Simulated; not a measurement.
```xyz
12

C     0.6801    2.5747    0.3817
C     0.3289    1.3294    0.1259
C    -0.1872    0.4686   -0.9336
C    -0.1295   -0.5374   -0.0382
Si   -0.4871   -2.3596    0.0891
O     0.3716    0.2450    1.0293
H     1.0446    2.8547    1.3614
H     0.6054    3.3276   -0.3907
H    -0.4800    0.5865   -1.9621
H     0.7566   -3.0966    0.4259
H    -1.5017   -2.6028    1.1448
H    -1.0017   -2.7900   -1.2335
```

Total charge 0; spin multiplicity 1.

Q: List the ωB97M-V/def2-TZVPP orbital energies in eV (the Gaussian-basis code of the program). (Estimate.)

A: The calculation gave: Occupied: -1807.24, -526.89, -283.42, -283.14, -281.76, -281.52, -148.34, -102.46, -102.45, -102.44, -33.20, -24.48, -23.92, -20.28, -17.81, -17.38, -16.37, -15.51, -15.17, -13.98, -12.47, -12.39, -12.33, -12.00, -9.84, -9.14. Lowest empty: 0.64, 2.16, 2.64, 3.30, 3.30, 3.67, 4.16, 4.18.

Wall time of a run on this molecule (12 atoms): wB97M-V/def2-TZVPP single point, 15 s. It ran on 4 threads of Arm Neoverse V1. The host was shared, and the program was a development build.
